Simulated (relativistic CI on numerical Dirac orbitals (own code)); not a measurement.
Method of calculation: Dirac-Coulomb-Breit CI, KLI orbitals optimised for each configuration, a model potential for QED, unscaled Slater integrals (own radial code, finite nucleus).

The strongest absorption lines from the ground level of an ion, among the configurations computed and to levels below about 1240 eV (vacuum wavelength in nm, gf): 1.7135 (0.0039), 1.7333 (0.016), 1.7693 (0.0035), 2.1655 (0.8), 2.1703 (1.4), 2.2383 (0.0057), 2.2664 (0.61), 2.3785 (0.16).

Question: Which ion is it?
A. Hg LVIII
B. At LXIII
C. At LXI
D. At LXV

Answer: B. At LXIII has 23 electrons and the ground level 3s²3p⁶3d⁵ ²D5/2; the strongest line goes to 3s²3p⁵3d⁶ ²D°5/2. The pattern of lines fixes the number of electrons, and along that sequence the line energies rise steadily with the charge (about as its square where n changes within one kind of shell, about linearly where n is kept but much faster in heavy ions where fine structure, which grows about as Z⁴, sets the gap, and irregularly where shells cross), which fixes Z. Configurations outside the model, such as inner-shell arrays, can give stronger lines. At this charge energies of transitions that change n are usually good to better than 1 %, and those within a shell (Δn = 0) to a few per cent.

LS names give the leading component of a level, which can be under half, so a name can repeat, a term be missing and a line seem to break the LS rules.

The run behind this took 1.9 s on one thread (processor not recorded).
